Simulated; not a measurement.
**Nudged elastic band run: BrGaH2S**

input.yaml

```yaml
crystal:
  periodic: [false, false, false]
  atoms:
    - { symbol: S, position_ang: [-1.533366, -0.474195, -0.490913] }
    - { symbol: Ga, position_ang: [0.506847, 0.020593, 0.190025] }
    - { symbol: Br, position_ang: [1.688796, -1.781146, 1.005604] }
    - { symbol: H, position_ang: [-1.818072, 0.799177, -0.857192] }
    - { symbol: H, position_ang: [1.155805, 1.43557, 0.152476] }
basis:
  gaussian: { orbitals: def2-SVP }
hamiltonian:
  xc: b3lyp
  dispersion: d4
neb:
  order_check: false
  images: 7
  f_tol: 0.05
  max_iterations: 60
  final_atoms:
    - { symbol: S, position_ang: [-1.05458769, 1.08128326, -0.11819546] }
    - { symbol: Ga, position_ang: [-0.13656655, -1.661168, 1.23585282] }
    - { symbol: Br, position_ang: [2.08897623, -1.02667292, 0.43985519] }
    - { symbol: H, position_ang: [-1.19088728, 0.46322276, -1.31400139] }
    - { symbol: H, position_ang: [0.29307528, 1.14333391, -0.24351116] }
  initial_path:
    images:
      - { positions_ang: [[-1.533366, -0.474195, -0.490913], [0.506847, 0.020593, 0.190025], [1.688796, -1.781146, 1.005604], [-1.818072, 0.799177, -0.857192], [1.155805, 1.43557, 0.152476]] }
      - { positions_ang: [[-1.4818794, -0.30121849, -0.35479406], [0.57263969, -0.07794031, 0.05035762], [1.7437885, -1.7563316, 1.03179234], [-1.73088538, 0.81121822, -0.92097451], [0.89634658, 1.32427119, 0.1936186]] }
      - { positions_ang: [[-1.43039279, -0.12824199, -0.21867511], [0.63843239, -0.17647361, -0.08930977], [1.798781, -1.7315172, 1.05798069], [-1.64369876, 0.82325944, -0.98475701], [0.63688816, 1.21297237, 0.23476121]] }
      - { positions_ang: [[-1.37890619, 0.04473452, -0.08255617], [0.70422508, -0.27500692, -0.22897715], [1.8537735, -1.70670281, 1.08416903], [-1.55651214, 0.83530065, -1.04853952], [0.37742974, 1.10167356, 0.27590381]] }
      - { positions_ang: [[-1.32741958, 0.21771102, 0.05356277], [0.77001777, -0.37354023, -0.36864454], [1.908766, -1.68188841, 1.11035738], [-1.46932551, 0.84734187, -1.11232203], [0.11797132, 0.99037474, 0.31704641]] }
      - { positions_ang: [[-1.25921161, 0.43360408, 0.01062321], [0.54337169, -0.69544717, 0.0324798], [1.95381856, -1.51808454, 0.94273183], [-1.39971596, 0.75131209, -1.16274187], [0.16174731, 1.02861453, 0.17690702]] }
      - { positions_ang: [[-1.19100363, 0.64949714, -0.03231634], [0.31672561, -1.01735411, 0.43360414], [1.99887112, -1.35428066, 0.77510629], [-1.3301064, 0.65528231, -1.21316171], [0.2055233, 1.06685432, 0.03676763]] }
      - { positions_ang: [[-1.12279566, 0.8653902, -0.0752559], [0.09007953, -1.33926106, 0.83472848], [2.04392367, -1.19047679, 0.60748074], [-1.26049684, 0.55925254, -1.26358155], [0.24929929, 1.10509412, -0.10337177]] }
      - { positions_ang: [[-1.05458769, 1.08128326, -0.11819546], [-0.13656655, -1.661168, 1.23585282], [2.08897623, -1.02667292, 0.43985519], [-1.19088728, 0.46322276, -1.31400139], [0.29307528, 1.14333391, -0.24351116]] }
```

Command:

```bash
$ dft run input.yaml --threads 2 --pin off --max-ram 3072MiB --backend cpu --events-out ev --progress --plain --runs-dir out
```

Output, in part (warnings, iteration lines, the closing report on the highest movable image, with atoms numbered from 0):

```
NEB end point (image 0): max|allowed force component| = 6.625e-3 eV/Å (the criterion of neb.relax_end_points is 1.000e-2)
NEB end point (image 8): max|allowed force component| = 5.403e-3 eV/Å (the criterion of neb.relax_end_points is 1.000e-2)
NEB iter   1: max|band force component| = 2.490e1 eV/Å  barrier→ = 9.4143 eV  barrier← = 9.0212 eV  Δτ_max = 0.1971 Å  (232 SCF iters)
NEB iter   2: max|band force component| = 7.526e0 eV/Å  barrier→ = 6.3344 eV  barrier← = 5.9412 eV  Δτ_max = 0.1975 Å  (216 SCF iters)
NEB iter   3: max|band force component| = 3.952e0 eV/Å  barrier→ = 3.8937 eV  barrier← = 3.5006 eV  Δτ_max = 0.1997 Å  (219 SCF iters)
NEB iter   4: max|band force component| = 2.470e0 eV/Å  barrier→ = 2.3672 eV  barrier← = 1.9740 eV  Δτ_max = 0.1978 Å  (208 SCF iters)
NEB iter   5: max|band force component| = 1.431e0 eV/Å  barrier→ = 2.3639 eV  barrier← = 1.9708 eV  Δτ_max = 0.1981 Å  (201 SCF iters)
NEB iter   6: max|band force component| = 1.418e0 eV/Å  barrier→ = 2.1011 eV  barrier← = 1.7079 eV  Δτ_max = 0.1950 Å  (196 SCF iters)
NEB iter   7: max|band force component| = 9.152e-1 eV/Å  barrier→ = 1.8709 eV  barrier← = 1.4777 eV  Δτ_max = 0.2000 Å  (197 SCF iters)
NEB iter   8: max|band force component| = 6.891e-1 eV/Å  barrier→ = 1.9282 eV  barrier← = 1.5350 eV  Δτ_max = 0.1983 Å  (191 SCF iters)
NEB iter   9: max|band force component| = 9.880e-1 eV/Å  barrier→ = 1.9337 eV  barrier← = 1.5405 eV  Δτ_max = 0.1000 Å  (189 SCF iters)
NEB iter  10: max|band force component| = 1.422e0 eV/Å  barrier→ = 1.9245 eV  barrier← = 1.5313 eV  CI = image 2  Δτ_max = 0.1941 Å  (186 SCF iters)
NEB iter  11: max|band force component| = 1.952e0 eV/Å  barrier→ = 2.2498 eV  barrier← = 1.8566 eV  CI = image 2  Δτ_max = 0.1002 Å  (197 SCF iters)
NEB iter  12: max|band force component| = 2.897e-1 eV/Å  barrier→ = 2.2658 eV  barrier← = 1.8726 eV  CI = image 2  Δτ_max = 0.0782 Å  (189 SCF iters)
NEB iter  13: max|band force component| = 9.342e-2 eV/Å  barrier→ = 2.2618 eV  barrier← = 1.8687 eV  CI = image 2  Δτ_max = 0.0511 Å  (182 SCF iters)
NEB iter  14: max|band force component| = 8.718e-2 eV/Å  barrier→ = 2.2587 eV  barrier← = 1.8655 eV  CI = image 2  Δτ_max = 0.0681 Å  (183 SCF iters)
NEB iter  15: max|band force component| = 5.892e-2 eV/Å  barrier→ = 2.2571 eV  barrier← = 1.8640 eV  CI = image 2  Δτ_max = 0.0258 Å  (186 SCF iters)
NEB iter  16: max|band force component| = 3.177e-2 eV/Å  barrier→ = 2.2570 eV  barrier← = 1.8639 eV  CI = image 2  Δτ_max = 0.0000 Å  (347 SCF iters)
Total energy: -133276.68897800 eV, -4897.8279817570 hartree
Atom 0 at    -1.480780     0.112065     0.042084 Å, force     0.018220    -0.000472     0.008960 eV/Å
Atom 1 at     1.044532    -0.003099     0.076044 Å, force    -0.010165     0.003547    -0.006877 eV/Å
Atom 2 at     1.763683    -2.042158     0.920568 Å, force     0.001454    -0.008804     0.004109 eV/Å
Atom 3 at    -1.400669     0.629533    -1.206534 Å, force    -0.000426     0.001562    -0.009485 eV/Å
Atom 4 at     0.073244     1.303658     0.167839 Å, force    -0.009083     0.004167     0.003294 eV/Å
Dipole moment:     0.129296     0.299757    -0.243921 e Å
```

The run converged. Neighbouring images differ by up to 1.7 eV, so the band resolves the path poorly. A vibrational analysis at the climbing image gives one clearly imaginary mode, 1054i cm⁻¹: a first-order saddle point. The orbitals stay closed-shell, which can raise the energy where a bond breaks towards radicals; this wasn't checked here.

Final band (atoms are numbered from 1 in the order of the input):

| image | path coordinate (Å) | energy (kcal/mol) | S1–Ga2 (Å) | Ga2–H5 (Å) | S1–H5 (Å) |
| --- | --- | --- | --- | --- | --- |
| 0 | 0.00 | 0.0 | 2.21 | 1.56 | 3.36 |
| 1 | 0.86 | 12.9 | 2.23 | 1.54 | 2.82 |
| 2 | 1.72 | 52.0 | 2.53 | 1.63 | 1.96 |
| 3 | 2.53 | 16.0 | 3.03 | 2.43 | 1.37 |
| 4 | 3.33 | 11.2 | 3.20 | 3.47 | 1.35 |
| 5 | 4.14 | 10.9 | 3.19 | 3.51 | 1.35 |
| 6 | 4.95 | 10.0 | 3.13 | 3.41 | 1.35 |
| 7 | 5.76 | 9.4 | 3.17 | 3.29 | 1.35 |
| 8 | 6.57 | 9.1 | 3.19 | 3.20 | 1.35 |

The run took 95 s on 2 threads of AMD EPYC 9R45 (Zen 5) (shared host), peak memory 0.23 GiB.
